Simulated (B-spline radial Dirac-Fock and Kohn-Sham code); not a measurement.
## Pa⁵⁺: photoemission with 3740 eV photons

System: the Pa⁵⁺ ion, configuration 1s2 2s2 2p6 3s2 3p6 3d10 4s2 4p6 4d10 4f14 5s2 5p6 5d10 6s2 6p6.

Input file task.json (cfg lists n, l and occupation; rrms is the nuclear radius in fm):

```json
{"items": [{
  "Z": 91,
  "q": 5,
  "cfg": [[1, 0, 2], [2, 0, 2], [2, 1, 6], [3, 0, 2], [3, 1, 6], [3, 2, 10], [4, 0, 2], [4, 1, 6], [4, 2, 10], [4, 3, 14], [5, 0, 2], [5, 1, 6], [5, 2, 10], [6, 0, 2], [6, 1, 6]],
  "A": 231,
  "rrms": 5.6995,
  "do": ["binding", "quiet", "photo"],
  "hv": [40.7, 41.7, 54.6, 62.8, 73.9, 92.9, 133.0, 161.0, 510.0, 533.0, 684.0, 1120.0, 1920.0, 2330.0, 2650.0, 2850.0, 3280.0, 3740.0, 8660.0, 9370.0, 12400.0, 29600.0, 33700.0, 70000.0]
}]}
```

Launch: `python xray_run.py task.json out`

The computed values come from a radial finite-basis atomic code: a relativistic central-field model (Hartree-Slater potential of the initial state, Latter tail, multipole expansion of the photon field, Dirac-Fock thresholds). The asymmetry parameter β is from the dipole term alone. Kinetic energies are from the vacuum level.

| subshell | electrons | binding (eV) | kinetic (eV) | σ (kb) | β |
| --- | --- | --- | --- | --- | --- |
| 3d3/2 | 4 | 3675.6 | 64.35 | 175 | 0.35 |
| 3d5/2 | 6 | 3508.5 | 231.5 | 243 | 0.56 |
| 4s | 2 | 1456.9 | 2283.1 | 8.39 | 1.77 |
| 4p1/2 | 2 | 1294.2 | 2445.8 | 10.5 | 1.62 |
| 4p3/2 | 4 | 1077.1 | 2662.9 | 26.0 | 1.59 |
| 4d3/2 | 4 | 816.6 | 2923.4 | 29.0 | 1.34 |
| 4d5/2 | 6 | 776.5 | 2963.5 | 40.0 | 1.36 |
| 4f5/2 | 6 | 432.4 | 3307.6 | 15.3 | 1.06 |
| 4f7/2 | 8 | 422.5 | 3317.5 | 18.9 | 1.04 |
| 5s | 2 | 376.7 | 3363.3 | 2.35 | 1.79 |
| 5p1/2 | 2 | 311.8 | 3428.2 | 2.71 | 1.71 |
| 5p3/2 | 4 | 261.4 | 3478.6 | 6.21 | 1.67 |
| 5d3/2 | 4 | 162.3 | 3577.7 | 5.42 | 1.42 |
| 5d5/2 | 6 | 154.7 | 3585.3 | 7.39 | 1.41 |
| 6s | 2 | 105.2 | 3634.8 | 0.547 | 1.80 |
| 6p1/2 | 2 | 82.85 | 3657.1 | 0.568 | 1.72 |
| 6p3/2 | 4 | 72.53 | 3667.5 | 1.27 | 1.69 |

Branching ratios of the spin-orbit partners (statistical value in brackets): 3d 1.39 (1.50), 4p 2.48 (2.00), 4d 1.38 (1.50), 4f 1.24 (1.33), 5p 2.29 (2.00), 5d 1.36 (1.50), 6p 2.23 (2.00).

Run: 6.5 s of CPU time on 1 thread of AMD EPYC 7R43 64-Core Processor (shared host), peak memory 0.45 GiB.
